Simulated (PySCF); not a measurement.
Computed with core-valence-separated Tamm–Dancoff BHandHLYP/aug-pcX-1 (pcseg-1 on H) in PySCF, non-relativistic, gas phase, PBE0-D3(BJ)/def2-SVP geometry. No empirical shift is added; at this level the pattern usually sits a few eV under experiment.

Main lines of an unknown, eV (oscillator strength): C K: 284.9 (0.084), 286.2 (0.012), 286.7 (0.031), 286.8 (0.028), 287.0 (0.033); N K: 400.0 (0.027), 400.7 (0.015), 402.0 (0.004), 402.3 (0.005), 402.9 (0.006). Listed: the first five lines at most of each edge with a tenth or more of its strongest line's intensity; roots within 0.03 eV on the same or equivalent atoms are summed. Only the lowest roots were sought, and the top ones are left out.

Problem. Which candidate gives them?
A. `CNC(=O)COC`
B. `CC(C)(C)[N+](=O)[O-]`
C. `[N+]([O-])(=O)CCCC`

Solution. A. 

- `CNC(=O)COC`: C K: 284.9 (0.084), 286.2 (0.012), 286.7 (0.031), 286.8 (0.028), 287.0 (0.033); N K: 400.0 (0.027), 400.7 (0.015), 402.0 (0.004), 402.3 (0.005), 402.9 (0.006). First C line listed at 284.9 eV, hole on the amide carbonyl carbon (1s→π*); first N line listed at 400.0 eV, hole on the amide nitrogen.
- `CC(C)(C)[N+](=O)[O-]`: C K: 285.0 (0.017), 285.6 (0.013), 285.8 (0.025), 286.3 (0.025), 286.4 (0.057); N K: 400.1 (0.078), 407.2 (0.033), 408.9 (0.011). First C line listed at 285.0 eV, hole on the methyl carbon; first N line listed at 400.1 eV, hole on the nitro nitrogen (1s→π*).
- `CCCC[N+](=O)[O-]`: C K: 285.0 (0.008), 285.4 (0.009), 285.7 (0.016), 285.9 (0.021), 286.0 (0.027); N K: 400.2 (0.078), 407.6 (0.039). First C line listed at 285.0 eV, hole on the chain CH2 carbon; first N line listed at 400.2 eV, hole on the nitro nitrogen (1s→π*).

One conformer each; other structures than these candidates weren't tested.

Shape of the structure used: `[CH3:1][NH:2][C:3](=[O:4])[CH2:5][O:6][CH3:7]`: C1–N2–C3–O4 0°, N2–C3–C5–O6 -18°, C3–C5–O6–C7 -82°.

Run times: 3 timed runs behind this (inputs of 16 atoms) took 31 to 46 s of wall time each, on one thread of Arm Neoverse V1 or Intel Xeon Platinum 8559C (where recorded). Some hosts were shared with other jobs.
